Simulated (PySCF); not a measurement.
Gas-phase reaction: 4 GaH₃ + 3 C₄H₈ (1-butene) ⇌ 4 Ga(CH₃)₃

Computed with PySCF and rigid-rotor harmonic-oscillator thermochemistry at 1 bar. S°(298 K) at PBE0/def2-TZVP differs from the NASA 1993 table for C₄H₈ (1-butene) (-15 J/mol/K); whether the harmonic model or the table's entry is off was not settled. † marks an energy on the PBE0/def2-TZVP geometry and frequencies. MP2 freezes the core. All species are closed-shell singlets. B3LYP is the form with VWN-RPA correlation. Ga: all electrons, no relativistic terms. Methyl groups turn as free rotors in Ga(CH₃)₃. GaH₃: computed as isolated molecules; such fragments, hydroxides, amides, oligomers or adducts are transient or little studied in the gas. MP2 isn't extrapolated to the basis-set limit; its ΔH°(298 K) is -591.8 kJ in def2-SVP and -717.1 kJ in def2-TZVPP. The harmonic model lacks anharmonicity and excited electronic states, which grow with temperature; levels with a mode under 35 cm⁻¹ are left out. Internal rotation in C₄H₈ (1-butene) is treated as a harmonic vibration of one conformer, which makes the entropy rough.

| level | ΔE electronic, kJ | ΔH°(298 K), kJ | ΔS°(298 K), J/K | ΔG°(800 K), kJ |
|---|---|---|---|---|
| B3LYP/def2-TZVP† | -631 | -572 | -327 | -314 |
| BLYP/def2-TZVP† | -610 | -550 | -327 | -293 |
| HF/def2-TZVP† | -528 | -468 | -327 | -210 |
| MP2/def2-SVP† | -652 | -592 | -327 | -334 |
| MP2/def2-TZVPP† | -777 | -717 | -327 | -459 |
| PBE/def2-TZVP† | -690 | -631 | -327 | -373 |
| PBE0/def2-QZVP† | -707 | -647 | -327 | -389 |
| ωB97M-V/def2-TZVP† | -684 | -624 | -327 | -366 |
| ωB97X-V/def2-TZVP† | -686 | -626 | -327 | -368 |
ΔH° is lowest at MP2/def2-TZVPP† and highest at HF/def2-TZVP†. No reference value is set beside these.
